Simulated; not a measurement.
The numbers below are computed, except where a source is named.
Q: All-electron atom: Fm III in [Rn] 5f12. Level of theory: Dirac Kohn-Sham, PBE, spin-unpolarised, spherical densities, point nucleus; open shells fill j = l - 1/2 first (a radial shooting solver on a logarithmic mesh with Libxc functionals). Some entries of the table are withheld. Estimate them.

orbital  occ.  eigenvalue (eV)  r(max) (bohr)  <r> (bohr)
1s1/2       2        -142581.7       0.006885     0.01196
2s1/2       2        -27519.58        0.04243     0.04936
2p1/2       2        -26587.66        0.02950     0.03949
2p3/2       4        -20731.23        0.03955     0.05089
3s1/2       2        -7134.130         0.1205      0.1292
3p1/2       2        -6714.037         0.1110      0.1208
3p3/2       4        -5335.019         0.1307      0.1412
3d3/2       4        -4699.591        0.09984      0.1211
3d5/2       6        -4435.209         0.1049      0.1270
4s1/2       2        -1911.609         0.2672      0.2788
4p1/2       2        -1718.464         0.2626      0.2759
4p3/2       4        -1344.108         0.2999      0.3148
4d3/2       4              (1)         0.2864      0.3084
4d5/2       6              (2)         0.2967      0.3195
4f5/2       6        -587.8224         0.2476         (3)
4f7/2       8        -569.4067         0.2520         (4)
5s1/2       2        -449.1842         0.5436      0.5668
5p1/2       2        -369.8788            (5)      0.5843
5p3/2       4        -273.0286            (6)      0.6660
5d3/2       4        -158.8183         0.6660      0.7284
5d5/2       6        -144.5416         0.6892      0.7564
6s1/2       2         -74.3902          1.142         (7)
6p1/2       2         -51.0148          1.239       1.400
6p3/2       4         -36.2923          1.461       1.677
5f5/2       6         -20.4725            (8)       1.093
5f7/2       6         -18.5102            (9)       1.136
7s1/2       0         -15.7603          2.887       3.222
6d3/2       0             (10)          2.046       2.580
6d5/2       0             (11)          2.170       2.722

A: 
(1) 4d3/2 eigenvalue (eV): -1046.416
(2) 4d5/2 eigenvalue (eV): -980.1043
(3) 4f5/2 <r> (bohr): 0.3022
(4) 4f7/2 <r> (bohr): 0.3075
(5) 5p1/2 r(max) (bohr): 0.5551
(6) 5p3/2 r(max) (bohr): 0.6293
(7) 6s1/2 <r> (bohr): 1.254
(8) 5f5/2 r(max) (bohr): 0.8182
(9) 5f7/2 r(max) (bohr): 0.8360
(10) 6d3/2 eigenvalue (eV): -13.5057
(11) 6d5/2 eigenvalue (eV): -12.7171

The calculation behind this took 0.22 s of wall time on one thread (processor not recorded).
